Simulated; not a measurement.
Reactions of C2H8O2Si2, SMILES `C=C[SiH](O)[SiH2]O`.

Program: an electronic-structure code. Geometries: PBE0-D4/def2-TZVP. ΔE: electronic, gas phase. CCSD(T)/CBS adds triple-zeta CCSD(T) − MP2 to the extrapolated MP2 energy (def2 sets, frozen cores). This one scheme is used for every species. Functionals use def2-TZVPP. For Ge, Se outer-core shells are correlated without core-valence functions, which leaves a few kJ/mol of doubt a bond. Scalar relativity is left out up to krypton. Each species was taken in one conformer, which may not be the lowest.

```
                                                                       reaction  r2SCAN-D4 (kJ/mol)
                      `C=C[SiH](O)[SiH2]O` + CH₃SH → `CS[SiH2]O` + `C=C[SiH2]O`                 -87
                     `C=C[SiH](O)[SiH2]O` + CH₃NH₂ → `CN[SiH2]O` + `C=C[SiH2]O`                 -80
    `C=C[SiH](O)[SiH2]O` + `O[SiH2][SeH]` → `C=C[Se][SiH2]O` + `O[SiH2][SiH2]O`                  37
                  `C=C[SiH](O)[SiH2]O` + SiH₄ → `O[SiH2][SiH](O)[SiH3]` + `C=C`                  -1
   `C=C[SiH](O)[SiH2]O` + `S[SiH](Cl)Cl` → `O[SiH2]S[SiH](Cl)Cl` + `C=C[SiH2]O`                 -97
`C=C[SiH](O)[SiH2]O` + `[OH][GeH2][OH]` → `O[SiH2][O][GeH2][OH]` + `C=C[SiH2]O`                -142
                         `C=C[SiH](O)[SiH2]O` + CH₄ → `C[SiH2]O` + `C=C[SiH2]O`                 -10
           `C=C[SiH](O)[SiH2]O` + `N[SiH2]S` → `C=CS[SiH2]N` + `O[SiH2][SiH2]O`                  34
`C=C[SiH](O)[SiH2]O` + `[SiH3][SiH2]S` → `O[SiH2][SiH]([SiH3])S` + `C=C[SiH2]O`                 -20
```

Problem. Give the CCSD(T)/CBS values in the same order. (Best estimate.)

Solution. The calculation gave: -86, -84, 40, 4, -98, -147, -13, 40, -18 kJ/mol.

Largest T1 diagnostic: 0.013, for `O[SiH2][SiH](O)[SiH3]`.

Wall times of runs on species here (5 to 14 atoms): PBE0-D4/def2-TZVPP single point (22 runs), 0.25 to 6 s each on 2 to 4 threads, plus one NVIDIA H100 GPU for 2 of the runs; PBE0-D4/def2-TZVP vibrational analysis (15 runs), 1.7 s to 4 min each on 2 to 4 threads. They ran on various AMD EPYC, Arm Neoverse and Intel Xeon processors (where recorded). Some hosts and some GPUs were shared, and the program was a development build.
